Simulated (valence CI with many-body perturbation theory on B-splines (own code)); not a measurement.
**Level structure of Rf XCVIII**

Method: configuration interaction combined with many-body perturbation theory (CI+MBPT): five valence electrons over a frozen Dirac-Fock core [He], radial functions for each j: 9 s, 9 p, 8 d, 6 f, 3 g, 1 h, with the one-electron correlation potential Σ1, the two-electron term Σ2, the three-electron term Σ3, Breit, model QED; selected CI, second order for the rest, scaled by the run's own slope (own B-spline code, finite nucleus).

No measured spectrum was set against this ion. As an estimate, large intervals hold to a few tenths of a per cent, small ones and those within an open d or f shell to about a per cent. Among the levels kept, up to 1800 cm⁻¹ of a level comes from second order outside the variational space, and about a tenth of that is noise between levels of different J, which matters for small intervals.

Levels 1 to 38 of 38, with energies above the lowest level, (2s^2 2p1/2^2 2p3/2) J=3/2. "Leading %" is the weight of the configuration and term that name the level; weights of strongly mixed levels are sums over their largest components and can fall short, so below about 35 % the name and the second component can differ from the true leading terms, or belong to a minority configuration. In the jj column 3d3/2^4 stands for four electrons in 3d with j = 3/2. Lifetimes count E1, E2, E3, M1 and M2 decay at the calculated energies, and are blank where another channel may lead or the interval is too uncertain; long ones can be off by a factor of two.

| No. | Configuration | Term | J | E (eV) | Leading % | Lifetime | Second component | Leading jj |
| --- | --- | --- | --- | --- | --- | --- | --- | --- |
| 1 | 2s2 2p3 | 2P° | 3/2 | 0 | 50 |  | 28 % 2s2 2p3 2D° | 2s^2 2p1/2^2 2p3/2 (100 %) |
| 2 | 2s2 2p3 | 4S° | 3/2 | 7400 | 56 | 302 fs | 44 % 2s2 2p3 2D° | 2s^2 2p1/2 2p3/2^2 (100 %) |
| 3 | 2s2 2p3 | 2D° | 5/2 | 7416 | 100 | 1.57 ps |  | 2s^2 2p1/2 2p3/2^2 (100 %) |
| 4 | 2s2 2p3 | 2P° | 1/2 | 7515 | 100 | 568 fs |  | 2s^2 2p1/2 2p3/2^2 (100 %) |
| 5 | 2s 2p4 | 4P | 5/2 | 8003 | 68 | 8.43 fs | 32 % 2s 2p4 2D | 2s 2p1/2^2 2p3/2^2 (100 %) |
| 6 | 2s 2p4 | 2S | 1/2 | 8181 | 66 | 2.57 fs | 23 % 2s 2p4 4P | 2s 2p1/2^2 2p3/2^2 (100 %) |
| 7 | 2s 2p4 | 2P | 3/2 | 8184 | 54 | 1.32 fs | 34 % 2s 2p4 2D | 2s 2p1/2^2 2p3/2^2 (100 %) |
| 8 | 2s2 2p3 | 2P° | 3/2 | 14956 | 50 | 107 fs | 28 % 2s2 2p3 2D° | 2s^2 2p3/2^3 (99 %) |
| 9 | 2s 2p4 | 4P | 3/2 | 15466 | 87 | 2.64 fs | 9 % 2s 2p4 2D | 2s 2p1/2 2p3/2^3 (100 %) |
| 10 | 2s 2p4 | 2D | 5/2 | 15506 | 68 | 2.68 fs | 32 % 2s 2p4 4P | 2s 2p1/2 2p3/2^3 (100 %) |
| 11 | 2s 2p4 | 2D | 3/2 | 15637 | 58 | 1.12 fs | 41 % 2s 2p4 2P | 2s 2p1/2 2p3/2^3 (100 %) |
| 12 | 2s 2p4 | 2P | 1/2 | 15637 | 66 | 1.11 fs | 34 % 2s 2p4 4P | 2s 2p1/2 2p3/2^3 (100 %) |
| 13 | 2p5 | 2P° | 3/2 | 16304 | 99 | 895 as |  | 2p1/2^2 2p3/2^3 (99 %) |
| 14 | 2s2 2p2 3s | 4P | 1/2 | 16837 | 45 | 696 as | 33 % 2s2 2p2 3s 2S | 2s^2 2p1/2^2 3s (100 %) |
| 15 | 2s2 2p2 3p | 2P° | 1/2 | 17021 | 48 | 45.6 fs | 37 % 2s2 2p2 3p 4D° | 2s^2 2p1/2^2 3p1/2 (100 %) |
| 16 | 2s2 2p2 3p | 2P° | 3/2 | 19218 | 36 | 13.8 fs | 19 % 2s2 2p2 3p 4D° | 2s^2 2p1/2^2 3p3/2 (100 %) |
| 17 | 2s2 2p2 3d | 2D | 3/2 | 19351 | 44 | 924 as | 31 % 2s2 2p2 3d 4F | 2s^2 2p1/2^2 3d3/2 (100 %) |
| 18 | 2s2 2p2 3d | 2D | 5/2 | 19831 | 38 | 165 as | 18 % 2s2 2p2 3d 4D | 2s^2 2p1/2^2 3d5/2 (100 %) |
| 19 | 2s 2p4 | 4P | 1/2 | 23107 | 43 | 1.30 fs | 34 % 2s 2p4 2S | 2s 2p3/2^4 (100 %) |
| 20 | 2p5 | 2P° | 1/2 | 23772 | 100 | 665 as |  | 2p1/2 2p3/2^4 (100 %) |
| 21 | 2s2 2p2 3s | 4P | 3/2 | 24282 | 88 | 1.19 fs | 9 % 2s2 2p2 3s 2P | 2s^2 2p1/2 2p3/2 3s (100 %) |
| 22 | 2s2 2p2 3s | 2D | 5/2 | 24296 | 66 | 1.05 fs | 34 % 2s2 2p2 3s 4P | 2s^2 2p1/2 2p3/2 3s (100 %) |
| 23 | 2s2 2p2 3s | 2P | 1/2 | 24298 | 67 | 525 as | 33 % 2s2 2p2 3s 4P | 2s^2 2p1/2 2p3/2 3s (100 %) |
| 24 | 2s2 2p2 3s | 2D | 3/2 | 24309 | 64 | 549 as | 35 % 2s2 2p2 3s 2P | 2s^2 2p1/2 2p3/2 3s (100 %) |
| 25 | 2s2 2p2 3p | 4P° | 1/2 | 24459 | 50 | 62.5 fs | 28 % 2s2 2p2 3p 4D° | 2s^2 2p1/2 2p3/2 3p1/2 (100 %) |
| 26 | 2s2 2p2 3p | 4D° | 3/2 | 24462 | 53 | 56.6 fs | 24 % 2s2 2p2 3p 2D° | 2s^2 2p1/2 2p3/2 3p1/2 (100 %) |
| 27 | 2s2 2p2 3p | 2F° | 5/2 | 24470 | 51 | 50.6 fs | 30 % 2s2 2p2 3p 2D° | 2s^2 2p1/2 2p3/2 3p1/2 (100 %) |
| 28 | 2s2 2p2 3p | 2P° | 3/2 | 24564 | 43 | 30.1 fs | 23 % 2s2 2p2 3p 2D° | 2s^2 2p1/2 2p3/2 3p1/2 (99 %) |
| 29 | 2s 2p3 3s | 4P° | 5/2 | 24825 | 50 | 1.38 fs | 23 % 2s 2p3 3s 6S° | 2s 2p1/2^2 2p3/2 3s (100 %) |
| 30 | 2s 2p3 3s | 2P° | 3/2 | 24876 | 35 | 586 as | 22 % 2s 2p3 3s 4S° | 2s 2p1/2^2 2p3/2 3s (99 %) |
| 31 | 2s 2p3 3s | 2P° | 1/2 | 24984 | 44 | 441 as | 28 % 2s 2p3 3s 4D° | 2s 2p1/2^2 2p3/2 3s (99 %) |
| 32 | 2s 2p3 3s | 2P° | 3/2 | 25006 | 41 | 843 as | 20 % 2s 2p3 3s 4S° | 2s 2p1/2^2 2p3/2 3s (100 %) |
| 33 | 2s 2p3 3p | 2D | 5/2 | 25019 | 27 | 396 as | 19 % 2s 2p3 3p 4D | 2s 2p1/2^2 2p3/2 3p1/2 (100 %) |
| 34 | 2s 2p3 3p | 4P | 3/2 | 25024 | 30 | 999 as | 19 % 2s 2p3 3p 6P | 2s 2p1/2^2 2p3/2 3p1/2 (100 %) |
| 35 | 2s2 2p2 4s | 4P | 1/2 | 25029 | 44 | 807 as | 33 % 2s2 2p2 4s 2S | 2s^2 2p1/2^2 4s (99 %) |
| 36 | 2s2 2p2 4p | 2P° | 1/2 | 25103 | 47 | 1.99 fs | 37 % 2s2 2p2 4p 4D° | 2s^2 2p1/2^2 4p1/2 (99 %) |
| 37 | 2s 2p3 3p | 2D | 3/2 | 25166 | 37 | 481 as | 20 % 2s 2p3 3p 4F | 2s 2p1/2^2 2p3/2 3p1/2 (100 %) |
| 38 | 2s 2p3 3p | 2P | 1/2 | 25167 | 36 | 363 as | 19 % 2s 2p3 3p 4P | 2s 2p1/2^2 2p3/2 3p1/2 (99 %) |

The ionisation energy to 2s2 2p2 3P_0 of the next ion comes out as 34614 eV (NIST: 34600 ± 400 eV (theoretical)). All 38 levels together are meant to be complete up to 25984 eV.

Run time: the run behind this took 23 s (wall time) on one thread of Arm Neoverse V1. The host was shared with other jobs, which can slow a run.
